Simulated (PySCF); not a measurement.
Species: C₄H₁₂GeOSi.
Atom-mapped SMILES: `[CH2:1]=[C:2]([CH3:3])[Ge@@H:4]([CH3:5])[O:6][SiH3:7]` (hydrogens: H8, H9 on C1; H10, H11, H12 on C3; H13 on Ge4; H14, H15, H16 on C5; H17, H18, H19 on Si7)

Computed with PySCF at PBE0/pcSseg-1 and CAM-B3LYP/def2-SVPD, non-relativistic, on one gas-phase PBE0-D3(BJ)/def2-SVP geometry that isn't relaxed in the solvent. The solvent is an IEF-PCM continuum (Bondi radii, 1.10 Å for H, scaled by 1.2). The model holds no explicit solvent molecules, cavitation or dispersion. Spin–orbit coupling is left out although an atom past zinc is present.

Gas phase at PBE0/pcSseg-1: HOMO -7.71 eV, LUMO -0.40 eV, dipole 1.78 D.

Problem. What does the continuum do to the energy, the frontier levels and the dipole at PBE0/pcSseg-1 in dimethylsulfoxide and water?

Solution. 
```
          solvent      ε  E(solvent) − E(gas) (kcal/mol)  polarisation term (kcal/mol)  distortion of the solute (kcal/mol)  HOMO (eV)  LUMO (eV)  dipole (D)
dimethylsulfoxide  46.83                           -2.88                         -3.16                                 0.28      -7.59      -0.31        2.26
            water  78.36                           -2.92                         -3.22                                 0.30      -7.59      -0.31        2.27
```

The polarisation term is half the interaction of the solute with the surface charges that it induces; the rest is the cost of distorting the solute's density. The sum is the electrostatic part of solvation alone. From dimethylsulfoxide to water the lowering changes by a factor 1.02, Onsager's factor (ε − 1)/(2ε + 1) by 1.01 and ε itself by 1.7.

Problem. Which radius a makes the point-dipole formula ΔE = −[(ε − 1)/(2ε + 1)]·μ²/a³ give the value in water, with the gas-phase dipole?

Solution. μ = 0.699 au and |ΔE| = 0.00466 Eh give a = 1.97 Å; the farthest nucleus lies 4.03 Å from the centroid of the nuclei, so such a sphere wouldn't even hold the nuclei. The formula assumes a rigid point dipole at the centre of a sphere.

Problem. Which IAO charges (PBE0/pcSseg-1) respond most in dimethylsulfoxide (means over atoms taken as equivalent)?

Solution. 
```
      atoms                       environment  gas (e)  solvent (e)  change
         O6        oxygen bonded to Ge and Si   -0.848       -0.861  -0.013
         H8                  vinylic hydrogen   +0.139       +0.148  +0.009
         C1              terminal =CH2 carbon   -0.299       -0.307  -0.008
         H9                  vinylic hydrogen   +0.141       +0.147  +0.006
         C3                    allylic carbon   -0.409       -0.415  -0.006
H14/H15/H16                   methyl hydrogen   +0.159       +0.163  +0.004
         C2   fully substituted alkene carbon   -0.229       -0.233  -0.004
         C5     sp3 carbon bound to germanium   -0.695       -0.698  -0.003
H10/H11/H12                   methyl hydrogen   +0.147       +0.150  +0.003
        Ge4  germanium bonded to 2 C, O and H   +0.996       +0.993  -0.003
        H13                     Ge–H hydrogen   -0.106       -0.108  -0.002
        Si7              oxygen-bound silicon   +0.841       +0.842  +0.001
```

Gas phase at CAM-B3LYP/def2-SVPD: HOMO -9.05 eV, LUMO 0.59 eV, dipole 1.81 D.

Problem. What does the continuum do to the energy, the frontier levels and the dipole at CAM-B3LYP/def2-SVPD in dimethylsulfoxide?

Solution. 
```csv
solvent,ε,E(solvent) − E(gas) (kcal/mol),polarisation term (kcal/mol),distortion of the solute (kcal/mol),HOMO (eV),LUMO (eV),dipole (D)
dimethylsulfoxide,46.83,-2.68,-3.00,0.32,-8.89,0.68,2.35
```

Problem. How does the static polarisability (CAM-B3LYP/def2-SVPD, frozen core, with the continuum's full static response) change?

Solution. 
| medium | isotropic (au) | principal values (au) | ⟨r²⟩ of the electrons (bohr²) |
| --- | --- | --- | --- |
| gas | 107.1 | 97.3, 110.1, 114.0 | 1476.3 |
| dimethylsulfoxide | 146.0 | 131.0, 147.1, 160.0 | 1475.8 |

The isotropic value in dimethylsulfoxide is 1.36 times the gas-phase one; no cavity-field correction is applied. ⟨r²⟩ is taken about the centre of nuclear charge.

The values belong to the conformer `[CH2:1]=[C:2]([CH3:3])[Ge@@H:4]([CH3:5])[O:6][SiH3:7]`: C1–C2–Ge4–C5 0°, C2–Ge4–O6–Si7 -48°.

Wall times with 19 atoms in the input: PBE0/pcSseg-1 NMR shielding (3 runs), 71 to 94 s each; TDDFT CAM-B3LYP/def2-SVPD (2 runs), 2.4 to 15 min each. They ran on one thread of Arm Neoverse N1. This isn't a like-for-like benchmark. The hosts were shared with other jobs, which can slow a run.
